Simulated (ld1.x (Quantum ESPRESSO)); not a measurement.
Np: ultrasoft pseudisation with PBE, scalar-relativistic reference atom.

ld1.x (Quantum ESPRESSO) 7.5 was run on this input:

```
&input
   title='Np', zed=93., rel=1, dft='PBE', iswitch=3,
   config='[Rn] 5f4 6d1 7s2 7p0',
   nld=4, rlderiv=3.60, eminld=-6.0, emaxld=5.0, deld=0.02
 /
 &inputp
   pseudotype=3, tm=.true., lloc=-1, rcloc=1.60,
   nlcc=.false.,
   which_augfun='PSQ', rmatch_augfun=1.20,
   file_pseudopw='Np.UPF', file_wfcaegen='ae.wfc', file_wfcncgen='nc.wfc', file_beta='beta', file_chi='chi', file_wfcusgen='us.wfc'
 /
8
6S  1  0   2.00   0.00  1.80  2.05  0.0
7S  2  0   2.00   0.00  1.80  2.05  0.0
6P  2  1   6.00   0.00  2.65  3.30  0.0
7P  3  1   0.00   0.00  2.65  3.30  0.0
6D  3  2   1.00   0.00  2.15  3.00  0.0
6D  3  2   0.00   1.80  2.15  3.00  0.0
5F  4  3   4.00   0.00  1.35  1.70  0.0
5F  4  3   0.00   0.70  1.35  1.70  0.0
 &test
   configts(1)='5f4 6s2 6p6 6d1 7s2 7p0'
 /
```

Command:

```bash
ld1.x < Np.in > Np.out
```

Resulting log (shortened: banner, matrices, multipoles, cross overlaps and the repeated all-electron block are left out):

```
Program LD1 v.7.5
     --------------------------- All-electron run ----------------------------

     Np
     scalar relativistic calculation

     atomic number is 93.00
     dft =PBE   lsd =0 sic =0 latt =0  beta=0.20 tr2=1.0E-14
     Exchange-correlation= PBE
                           (   1   4   3   4   0   0   0)
     mesh =1293 r(mesh) = 101.23054 a.u. xmin = -7.00 dx = 0.01250
     1 Ry =  13.60569312 eV, c = 137.03599908

     n l     nl                  e(Ry)          e(Ha)          e(eV)
     1 0     1S 1( 2.00)     -8763.2588     -4381.6294   -119230.2104
     2 0     2S 1( 2.00)     -1645.3443      -822.6721    -22386.0492
     2 1     2P 1( 6.00)     -1360.5924      -680.2962    -18511.8033
     3 0     3S 1( 2.00)      -416.9706      -208.4853     -5673.1740
     3 1     3P 1( 6.00)      -338.1886      -169.0943     -4601.2907
     4 0     4S 1( 2.00)      -107.0255       -53.5127     -1456.1559
     4 1     4P 1( 6.00)       -81.3194       -40.6597     -1106.4069
     3 2     3D 1(10.00)      -271.2722      -135.6361     -3690.8458
     5 0     5S 1( 2.00)       -23.9605       -11.9803      -325.9997
     5 1     5P 1( 6.00)       -15.9759        -7.9879      -217.3626
     4 2     4D 1(10.00)       -55.9317       -27.9659      -760.9898
     6 0     6S 1( 2.00)        -3.6717        -1.8358       -49.9559
     5 2     5D 1(10.00)        -7.6921        -3.8461      -104.6570
     4 3     4F 1(14.00)       -29.1656       -14.5828      -396.8181
     6 1     6P 1( 6.00)        -1.7634        -0.8817       -23.9921
     5 3     5F 1( 4.00)        -0.3140        -0.1570        -4.2716
     6 2     6D 1( 1.00)        -0.1663        -0.0832        -2.2628
     7 0     7S 1( 2.00)        -0.3163        -0.1582        -4.3040
     7 1     7P 1( 0.00)        -0.0836        -0.0418        -1.1370

     final scf error:  3.7E-15 reached in  29 iterations

     Etot =  -57534.656645 Ry,  -28767.328322 Ha, -782798.882248 eV

     Ekin =   68082.823041 Ry,   34041.411520 Ha,  926313.997242 eV
     Encl = -146020.578574 Ry,  -73010.289287 Ha,-1986711.181725 eV
     Eh   =   21365.428002 Ry,   10682.714001 Ha,  290691.456838 eV
     Exc  =    -962.329114 Ry,    -481.164557 Ha,  -13093.154604 eV

     normalization and overlap integrals

     s(1S/1S) =  1.000000  <r> =   0.0134  <r2> =    0.0003  r(max) =   0.0080
     s(2S/2S) =  1.000000  <r> =   0.0563  <r2> =    0.0038  r(max) =   0.0476
     s(2P/2P) =  1.000000  <r> =   0.0527  <r2> =    0.0034  r(max) =   0.0410
     s(3S/3S) =  1.000000  <r> =   0.1454  <r2> =    0.0242  r(max) =   0.1343
     s(3P/3P) =  1.000000  <r> =   0.1500  <r2> =    0.0261  r(max) =   0.1377
     s(4S/4S) =  1.000000  <r> =   0.3145  <r2> =    0.1116  r(max) =   0.2989
     s(4P/4P) =  1.000000  <r> =   0.3394  <r2> =    0.1307  r(max) =   0.3222
     s(3D/3D) =  1.000000  <r> =   0.1365  <r2> =    0.0218  r(max) =   0.1127
     s(5S/5S) =  1.000000  <r> =   0.6526  <r2> =    0.4757  r(max) =   0.6172
     s(5P/5P) =  1.000000  <r> =   0.7355  <r2> =    0.6068  r(max) =   0.6907
     s(4D/4D) =  1.000000  <r> =   0.3520  <r2> =    0.1425  r(max) =   0.3222
     s(6S/6S) =  1.000000  <r> =   1.4359  <r2> =    2.3029  r(max) =   1.3230
     s(5D/5D) =  1.000000  <r> =   0.8615  <r2> =    0.8425  r(max) =   0.7826
     s(4F/4F) =  1.000000  <r> =   0.3473  <r2> =    0.1411  r(max) =   0.2808
     s(6P/6P) =  1.000000  <r> =   1.7809  <r2> =    3.5731  r(max) =   1.5760
     s(5F/5F) =  1.000000  <r> =   1.4110  <r2> =    2.5062  r(max) =   1.0176
     s(6D/6D) =  1.000000  <r> =   3.2514  <r2> =   12.7934  r(max) =   2.3511
     s(7S/7S) =  1.000000  <r> =   3.9993  <r2> =   18.1107  r(max) =   3.4209
     s(7P/7P) =  1.000000  <r> =   6.0804  <r2> =   42.5992  r(max) =   4.9155

     ------------------------ End of All-electron run ------------------------

     --------------------- Generating US pseudopotential ---------------------

      Generating local potential from pseudized AE potential:
      Matching radius rcloc =   1.6000

      Local pseudo, rcloc= 1.596 Estimated cut-off energy=     9.84 Ry
      Wfc-us  6S rcutus= 2.049  Estimated cut-off energy=    12.88 Ry
      Wfc-us  7S rcutus= 2.049  Estimated cut-off energy=    24.75 Ry
      Wfc-us  6P rcutus= 3.295  Estimated cut-off energy=     8.16 Ry
      Wfc-us  7P rcutus= 3.295  Estimated cut-off energy=    15.23 Ry
      Wfc-us  6D rcutus= 2.981  Estimated cut-off energy=    12.76 Ry
      Wfc-us  6D rcutus= 2.981  Estimated cut-off energy=    23.10 Ry
      Wfc-us  5F rcutus= 1.720  Estimated cut-off energy=    53.45 Ry
      Wfc-us  5F rcutus= 1.720  Estimated cut-off energy=    63.04 Ry

     Q pseudized with Bessel functions
     Expected ecutrho=     376.2464 due to l1=  3   l2=  3

     ------------------- End of pseudopotential generation -------------------

     Computing logarithmic derivative in   3.61890
     Computing logarithmic derivative in   3.61890
     Computing the partial wave expansion
     R is outside the sphere for l=    0 j= 0.00
     R is outside the sphere for l=    0 j= 0.00
     R is outside the sphere for l=    1 j= 0.00
     R is outside the sphere for l=    1 j= 0.00
     R is outside the sphere for l=    2 j= 0.00
     R is outside the sphere for l=    2 j= 0.00
     R is outside the sphere for l=    3 j= 0.00
     R is outside the sphere for l=    3 j= 0.00

     ---------------------- Testing the pseudopotential ----------------------

     Np
     scalar relativistic calculation

     atomic number is 93.00   valence charge is 15.00
     dft =PBE   lsd =0 sic =0 latt =0  beta=0.20 tr2=1.0E-14
     mesh =1293 r(mesh) = 101.23054 xmin = -7.00 dx = 0.01250

     n l     nl             e AE (Ry)        e PS (Ry)    De AE-PS (Ry)
     4 3     5F   1( 4.00)       -0.31396       -0.31394       -0.00002
     1 0     6S   1( 2.00)       -3.67169       -3.67168       -0.00001
     2 1     6P   1( 6.00)       -1.76339       -1.76339        0.00000
     3 2     6D   1( 1.00)       -0.16632       -0.16631       -0.00001
     2 0     7S   1( 2.00)       -0.31634       -0.31633       -0.00001
     3 1     7P   1( 0.00)       -0.08357       -0.08357       -0.00000

     eps = 7.7E-15  iter = 10

     Etot =  -57534.656645 Ry,  -28767.328322 Ha, -782798.882248 eV
     Etotps =  -122.329405 Ry,     -61.164703 Ha,   -1664.376350 eV

     Ekin =      37.553414 Ry,      18.776707 Ha,     510.940225 eV
     Encl =    -292.529474 Ry,    -146.264737 Ha,   -3980.066254 eV
     Ehrt =     106.634008 Ry,      53.317004 Ha,    1450.829591 eV
     Ecxc =     -14.542096 Ry,      -7.271048 Ha,    -197.855289 eV
     Epseu=      40.554742 Ry,      20.277371 Ha,     551.775378 eV

     ---------------------- End of pseudopotential test ----------------------
```

Note: ghost state, extra bound levels that the all-electron valence spectrum of the same l lacks: s at -36.9 eV (p not tested). A true bound ghost makes a file unfit for plane-wave use. Its overlap operator is not positive definite in a basis up to 400 Ry (lowest eigenvalue p -0.51), so the file is unfit for use: the generalised eigenproblem breaks down once the basis is large enough, and its test numbers describe a broken file.

Generation and configuration tests took about 2.7 s on one core of a shared server CPU.

Transferability test of the new file with ld1.x, input:

```
&input
   title='Np', zed=93., rel=1, dft='PBE', iswitch=2,
   config='[Rn] 5f4 6d1 7s2 7p0'
 /
 &test
   file_pseudo='Np.UPF', nconf=8,
   configts(1)='5f4 6s2 6p6 6d1 7s2 7p0',
   configts(2)='5f4 6s2 6p6 6d1 7s1 7p0',
   configts(3)='5f4 6s2 6p6 6d1 7s0 7p0',
   configts(4)='5f4 6s2 6p6 6d0 7s0 7p0',
   configts(5)='5f4 6s2 6p6 6d0 7s2 7p1',
   configts(6)='5f4 6s2 6p5 6d1 7s2 7p0',
   configts(7)='5f5 6s2 6p6 6d1 7s0 7p0',
   configts(8)='5f5 6s2 6p6 6d0 7s1 7p0'
 /
```

```bash
ld1.x < Np.test.in > Np.test.out
```

Pseudopotential blocks of its output, shortened (energy terms left out; the distinct warnings before each block abridged to one line each):

```
     ---------------------- Testing the pseudopotential ----------------------

     n l     nl             e AE (Ry)        e PS (Ry)    De AE-PS (Ry)
     4 3     5F   1( 4.00)       -0.31396       -0.31394       -0.00002
     1 0     6S   1( 2.00)       -3.67169       -3.67168       -0.00001
     2 1     6P   1( 6.00)       -1.76339       -1.76339        0.00000
     3 2     6D   1( 1.00)       -0.16632       -0.16631       -0.00001
     2 0     7S   1( 2.00)       -0.31634       -0.31633       -0.00001
     3 1     7P   1( 0.00)       -0.08357       -0.08357       -0.00000

     eps = 7.7E-15  iter = 10

     Etot =  -57534.656645 Ry,  -28767.328322 Ha, -782798.882248 eV
     Etotps =  -122.329405 Ry,     -61.164703 Ha,   -1664.376350 eV

     ---------------------- End of pseudopotential test ----------------------

          ---------------------- Testing the pseudopotential ----------------------

     n l     nl             e AE (Ry)        e PS (Ry)    De AE-PS (Ry)
     4 3     5F   1( 4.00)       -0.76562       -0.76600        0.00038
     1 0     6S   1( 2.00)       -4.12581       -4.12670        0.00089
     2 1     6P   1( 6.00)       -2.21714       -2.21819        0.00105
     3 2     6D   1( 1.00)       -0.58028       -0.58053        0.00025
     2 0     7S   1( 1.00)       -0.69420       -0.69426        0.00006
     3 1     7P   1( 0.00)       -0.39521       -0.40095        0.00574  !

     eps = 9.2E-15  iter = 15

     Etot =  -57534.155638 Ry,  -28767.077819 Ha, -782792.065701 eV
     Etotps =  -121.827992 Ry,     -60.913996 Ha,   -1657.554279 eV
     dEtot_ae =       0.501007 Ry
     dEtot_ps =       0.501413 Ry,   Delta E=      -0.000406 Ry

     ---------------------- End of pseudopotential test ----------------------

          Warning: n=3, l=1 expected 1 nodes, found 2
     ---------------------- Testing the pseudopotential ----------------------

     n l     nl             e AE (Ry)        e PS (Ry)    De AE-PS (Ry)
     4 3     5F   1( 4.00)       -1.28664       -1.29310        0.00646  !
     1 0     6S   1( 2.00)       -4.65089       -4.65806        0.00716  !
     2 1     6P   1( 6.00)       -2.73816       -2.74452        0.00637  !
     3 2     6D   1( 1.00)       -1.05191       -1.05428        0.00236
     2 0     7S   1( 0.00)       -1.11490       -1.11589        0.00099
     3 1     7P   1( 0.00)       -0.75201       -0.75201        0.00000

     eps = 2.7E-15  iter = 16

     Etot =  -57533.254965 Ry,  -28766.627482 Ha, -782779.811416 eV
     Etotps =  -120.926365 Ry,     -60.463183 Ha,   -1645.287015 eV
     dEtot_ae =       1.401680 Ry
     dEtot_ps =       1.403040 Ry,   Delta E=      -0.001360 Ry

     ---------------------- End of pseudopotential test ----------------------

          Warning: n=2, l=1 expected 0 nodes, found 1
     ---------------------- Testing the pseudopotential ----------------------

     n l     nl             e AE (Ry)        e PS (Ry)    De AE-PS (Ry)
     4 3     5F   1( 4.00)       -1.98956       -2.03523        0.04568  !
     1 0     6S   1( 2.00)       -5.36253       -5.40566        0.04314  !
     2 1     6P   1( 6.00)       -3.42899       -3.46302        0.03404  !
     3 2     6D   1( 0.00)       -1.65616       -1.67316        0.01700  !
     2 0     7S   1( 0.00)       -1.63326       -1.64206        0.00880  !
     3 1     7P   1( 0.00)       -1.18579       -1.18579        0.00000

     eps = 2.9E-15  iter = 20

     Etot =  -57531.906397 Ry,  -28765.953199 Ha, -782761.463221 eV
     Etotps =  -119.569006 Ry,     -59.784503 Ha,   -1626.819201 eV
     dEtot_ae =       2.750248 Ry
     dEtot_ps =       2.760400 Ry,   Delta E=      -0.010152 Ry

     ---------------------- End of pseudopotential test ----------------------

          ---------------------- Testing the pseudopotential ----------------------

     n l     nl             e AE (Ry)        e PS (Ry)    De AE-PS (Ry)
     4 3     5F   1( 4.00)       -0.49605       -0.48738       -0.00867  !
     1 0     6S   1( 2.00)       -3.86080       -3.84938       -0.01142  !
     2 1     6P   1( 6.00)       -1.94293       -1.93083       -0.01210  !
     3 2     6D   1( 0.00)       -0.29161       -0.28097       -0.01063  !
     2 0     7S   1( 2.00)       -0.41064       -0.40291       -0.00773  !
     3 1     7P   1( 1.00)       -0.14380       -0.14219       -0.00162

     eps = 7.7E-15  iter = 27

     Etot =  -57534.542067 Ry,  -28767.271033 Ha, -782797.323331 eV
     Etotps =  -122.217626 Ry,     -61.108813 Ha,   -1662.855518 eV
     dEtot_ae =       0.114578 Ry
     dEtot_ps =       0.111779 Ry,   Delta E=       0.002799 Ry

     ---------------------- End of pseudopotential test ----------------------

          ---------------------- Testing the pseudopotential ----------------------

     n l     nl             e AE (Ry)        e PS (Ry)    De AE-PS (Ry)
     4 3     5F   1( 4.00)       -1.02522       -1.06627        0.04105  !
     1 0     6S   1( 2.00)       -4.38651       -4.42337        0.03686  !
     2 1     6P   1( 5.00)       -2.44050       -2.47044        0.02994  !
     3 2     6D   1( 1.00)       -0.71546       -0.72632        0.01085  !
     2 0     7S   1( 2.00)       -0.78248       -0.78463        0.00216
     3 1     7P   1( 0.00)       -0.44428       -0.44428        0.00000

     eps = 9.1E-15  iter = 28

     Etot =  -57532.567708 Ry,  -28766.283854 Ha, -782770.460812 eV
     Etotps =  -120.220347 Ry,     -60.110173 Ha,   -1635.681146 eV
     dEtot_ae =       2.088937 Ry
     dEtot_ps =       2.109059 Ry,   Delta E=      -0.020122 Ry

     ---------------------- End of pseudopotential test ----------------------

          ---------------------- Testing the pseudopotential ----------------------

     n l     nl             e AE (Ry)        e PS (Ry)    De AE-PS (Ry)
     4 3     5F   1( 5.00)       -0.46842       -0.43205       -0.03638  !
     1 0     6S   1( 2.00)       -3.83398       -3.78984       -0.04414  !
     2 1     6P   1( 6.00)       -1.97941       -1.94044       -0.03897  !
     3 2     6D   1( 1.00)       -0.45518       -0.45162       -0.00355
     2 0     7S   1( 0.00)       -0.60991       -0.61026        0.00036
     3 1     7P   1( 0.00)       -0.34705       -0.34975        0.00270

     eps = 7.2E-15  iter = 19

     Etot =  -57534.119043 Ry,  -28767.059521 Ha, -782791.567800 eV
     Etotps =  -121.765410 Ry,     -60.882705 Ha,   -1656.702804 eV
     dEtot_ae =       0.537602 Ry
     dEtot_ps =       0.563995 Ry,   Delta E=      -0.026393 Ry

     ---------------------- End of pseudopotential test ----------------------

          ---------------------- Testing the pseudopotential ----------------------

     n l     nl             e AE (Ry)        e PS (Ry)    De AE-PS (Ry)
     4 3     5F   1( 5.00)       -0.54219       -0.50277       -0.03942  !
     1 0     6S   1( 2.00)       -3.91379       -3.86729       -0.04650  !
     2 1     6P   1( 6.00)       -2.05359       -2.01275       -0.04085  !
     3 2     6D   1( 0.00)       -0.50449       -0.49772       -0.00677  !
     2 0     7S   1( 1.00)       -0.64802       -0.64650       -0.00152
     3 1     7P   1( 0.00)       -0.37132       -0.37171        0.00039

     eps = 4.0E-15  iter = 21

     Etot =  -57534.268151 Ry,  -28767.134075 Ha, -782793.596515 eV
     Etotps =  -121.919232 Ry,     -60.959616 Ha,   -1658.795658 eV
     dEtot_ae =       0.388494 Ry
     dEtot_ps =       0.410173 Ry,   Delta E=      -0.021679 Ry

     ---------------------- End of pseudopotential test ----------------------
```
